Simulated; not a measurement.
The numbers below are computed, except where a source is named.
Polarisability of the plutonium ion Pu2+, [Rn] 5f6, at imaginary frequency. Code: a radial shooting solver on a logarithmic mesh with Libxc functionals. Model: scalar-relativistic Kohn-Sham, LDA (Slater exchange, Perdew-Wang correlation), spin-polarised, spherical densities, finite nucleus; open shells are filled with parallel spins first (spin-orbit coupling, left out, can overturn this in heavy ions); Fermi nuclear charge, rms radius 5.8948 fm. Response by self-consistent Sternheimer equations with the Hartree and adiabatic LDA kernel, the relativistic mass of each level held fixed and spin-orbit coupling left out.

w (hartree)  alpha1(iw) (bohr^3)
0.00266                    16.26
0.0143                     16.17
0.0360                     15.71
0.0697                     14.58
0.118                      12.91
0.186                      11.29
0.280                      9.995
0.413                      8.833
0.605                      7.534
0.892                      5.956
1.35                       4.199
2.12                       2.559
3.59                       1.296
6.94                      0.4919
17.5                      0.1112

Static values: alpha1 = 16.26 bohr^3 (2.409 angstrom^3; uncoupled 43.65).

Time and hardware: the run behind this took 2.2 s of wall time on one thread (processor not recorded).
